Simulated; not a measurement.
Species: C4H8, charge 0, singlet. C4H8 (SMILES C=CCC).
B3LYP-D3(BJ)/def2-TZVP minimum from the program:
```xyz
12

C      1.7834     0.2523     0.5105
C      0.5623     0.6179     0.1424
C     -0.3753    -0.2043    -0.6869
C     -1.6806    -0.5264     0.0483
H      2.2021    -0.7023     0.2110
H      2.4098     0.8907     1.1203
H      0.1806     1.5831     0.4689
H     -0.6137     0.3417    -1.6066
H      0.1211    -1.1295    -0.9907
H     -1.4842    -1.1101     0.9493
H     -2.3582    -1.0982    -0.5881
H     -2.1965     0.3878     0.3502
```

Property: enthalpy of formation at 298 K (by atomisation, with harmonic B3LYP-D3(BJ) thermal terms and the atoms' measured values of the G2/97 table; no spin-orbit terms), in kcal/mol. UHF or UKS for unpaired electrons; spin-orbit terms are left out. CBS(X,Y): correlation extrapolated as X^-3, Hartree-Fock from the larger set. A bracket is a step between two methods taken in the basis named. Functionals run without relativity, which enters their misses. 'core' is core correlation in cc-pwCVTZ, 'X2C' scalar relativity in cc-pVTZ-DK, both at CCSD(T). Where a partner has so few electrons that a lower coupled-cluster level is exact, that level stands in.

Measured: -0.0 kcal/mol, -0.0 kJ/mol (Active Thermochemical Tables 1.112 (ions: stationary electron), as tabulated in the package chemicals); atomic spin-orbit terms, which the calculations lack, would raise the computed values.

Task: How far off this value is PBE/def2-TZVPD, in which direction, and which of these levels come nearer: B3LYP/def2-TZVPD, PBE0/def2-TZVPD, wB97M-V/def2-TZVPD, CCSD(T)/CBS(cc-pVTZ,cc-pVQZ) + core + X2C?

Result: PBE gives -14.9 kcal/mol, 14.9 kcal/mol below it. Errors of the others: B3LYP/def2-TZVPD 6.9; PBE0/def2-TZVPD -1.8; wB97M-V/def2-TZVPD 0.8; CCSD(T)/CBS(cc-pVTZ,cc-pVQZ) + core + X2C -0.7; CCSD(T)/CBS(cc-pVTZ,cc-pVQZ) + [CCSDT(Q) - CCSD(T)]/cc-pVDZ + core + X2C -1.3 kcal/mol. Nearer than PBE: B3LYP/def2-TZVPD, PBE0/def2-TZVPD, wB97M-V/def2-TZVPD, CCSD(T)/CBS(cc-pVTZ,cc-pVQZ) + core + X2C, CCSD(T)/CBS(cc-pVTZ,cc-pVQZ) + [CCSDT(Q) - CCSD(T)]/cc-pVDZ + core + X2C.
